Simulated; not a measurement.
Ionisation ladder of americium, from Am I to Am VIII. Each ion is in the ground configuration listed by NIST, and IE = E(next ion) - E(this ion). Calculated with a radial shooting solver on a logarithmic mesh with Libxc functionals: scalar-relativistic Kohn-Sham, PBE, spin-polarised, spherical densities, point nucleus; open shells are filled with parallel spins first (spin-orbit coupling, left out, can overturn this in heavy ions).

species  configuration  E (hartree)  IE, Delta-SCF (eV)  <r> HOMO (bohr)  IE, NIST (eV)       kind  error (eV)
Am I      [Rn] 5f7 7s2  -30390.6598               5.826             4.22          5.974       exp.      -0.148
Am II     [Rn] 5f7 7s1  -30390.4457              12.251             3.66           11.7  semi-emp.      +0.551
Am III        [Rn] 5f7  -30389.9955              24.023             1.31           21.7  semi-emp.      +2.323
Am IV         [Rn] 5f6  -30389.1127              38.370             1.23           36.8  semi-emp.      +1.570
Am V          [Rn] 5f5  -30387.7026              54.047             1.18             50     theory      +4.047
Am VI         [Rn] 5f4  -30385.7164              70.848             1.13             68     theory      +2.948
Am VII        [Rn] 5f3  -30383.1128              97.288             1.10             95     theory      +2.288
Am VIII   [Hg] 5f3 6p5  -30379.5375              110.94             1.08            110     theory        +0.9

Reference values: NIST Atomic Spectra Database (exp. = measured, semi-emp. = semi-empirical, theory = theoretical value adopted there). Errors are taken from the NIST values before rounding. The ionisation energy per charge of the ion left behind rises most, in proportion, at Am III ([Rn] 5f7), from 6.126 to 8.008 eV. Against the entries that are not theoretical the mean signed error is +4.3 % and the largest +10.7 %. Open shells are spherical and high-spin; term and fine-structure splittings are not resolved. Spin-orbit splitting is averaged out at the scalar-relativistic level.

Cost: 9 timed runs behind this took 0.52 to 5.9 s of wall time each (median 0.57 s), on one thread (processor not recorded).
